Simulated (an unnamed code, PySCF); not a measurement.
H₉PSi₃, charge -1, doublet, geometry from GFN2-xTB (a state made from the parent by changing its charge; the spin is typed, not shown lowest) (a gas-phase anion, which may not be bound at this level), with bond 7-1 at 2.4 times its length. Base run: CASSCF(5,6)/6-31G (PySCF).

PySCF was given this input:
```python
from pyscf import gto, scf, mcscf
import numpy

mol = gto.Mole()
mol.atom = '''
    Si   -0.65263975    1.68133783   -0.86869929
    P     0.38627213   -0.22878374   -0.73378205
    Si    1.57182964    0.02483250    1.49584950
    Si   -1.23673713   -1.51044360   -0.04996071
    H     0.06187566    2.54145803   -1.82127057
    H    -0.78275401    2.46138876    0.37909243
    H    -3.95344233    1.35368525   -2.08678593
    H     2.72306789    0.75657688    0.93916128
    H     1.94377504   -1.40168390    1.54872576
    H     1.69309529    0.38354969    2.95215634
    H    -0.94118413   -2.89484361   -0.44188219
    H    -2.53190966   -1.16781196   -0.65880013
    H    -1.48641234   -1.53186793    1.40513036
'''
mol.basis = '6-31g'
mol.charge = -1
mol.spin = 1
mol.verbose = 4
mol.build()

mf = scf.ROHF(mol)
mf.kernel()
mc = mcscf.CASSCF(mf, 6, 5)
mc.fix_spin_(ss=0.75)
mc.kernel()
occ = numpy.linalg.eigvalsh(mc.fcisolver.make_rdm1(mc.ci, mc.ncas, mc.nelecas))[::-1]
ss = mc.fcisolver.spin_square(mc.ci, mc.ncas, mc.nelecas)[0]
print('natural occupations', occ.round(4), ' <S^2>', round(ss, 4))
```

Programs used: unnamed code, PySCF; a row that names a program was run with it.

Each row names what was changed in the base input (with any setting that the change needs).

| change | ΔE vs base (kcal/mol) | natural occupations | <S^2> of the state | outcome |
|---|---|---|---|---|
| base | 0.000 | 1.98 1.92 1.00 0.08 0.02 0.00 | 0.75 | converged |
| orbitals = fixed (CASCI) | ___ | 2.00 1.98 1.00 0.02 0.00 0.00 | 0.75 | converged |
| fix_spin_ = off | 0.000 | 1.98 1.92 1.00 0.08 0.02 0.00 | 0.75 | converged |
| active space = 9 electrons, 8 orbitals | - | - | - | not converged |
| solver = newton | 0.000 | 1.98 1.92 1.00 0.08 0.02 0.00 | 0.75 | converged |
| orbitals = fixed (CASCI); correction = SC-NEVPT2 | -135.4 | 2.00 1.98 1.00 0.02 0.00 0.00 | 0.75 | converged |
| active space = 7 electrons, 7 orbitals | ___ | ___ | 0.75 | converged |
| conv_tol = 1e-5 | 0.001 | 1.98 1.92 1.00 0.08 0.02 0.00 | 0.75 | converged |
| code = unnamed; correction = SC-NEVPT2, all electrons | -136.8 | - | - | converged |
| state_average = 2 states | 9.29 | - | - | converged |
| code = unnamed | ___ | - | - | converged |

Problem. Some entries are withheld; supply them.

Solution. 
- orbitals = fixed (CASCI), ΔE vs base (kcal/mol): 18.43
- active space = 7 electrons, 7 orbitals, ΔE vs base (kcal/mol): -5.63
- active space = 7 electrons, 7 orbitals, natural occupations: 1.99 1.98 1.93 1.00 0.07 0.02 0.01
- code = unnamed, ΔE vs base (kcal/mol): -2.22

Active orbitals are taken around the Fermi level unless the row says otherwise; CASSCF can end in different local minima, and two programs can end on different orbitals. State-averaged rows give the lowest state.

Open shells are given as the SCF converged; they aren't shown to be the lowest states, and a large step between rows can be another state.

A gas-phase anion may not be bound at this level; its values then depend on the basis.
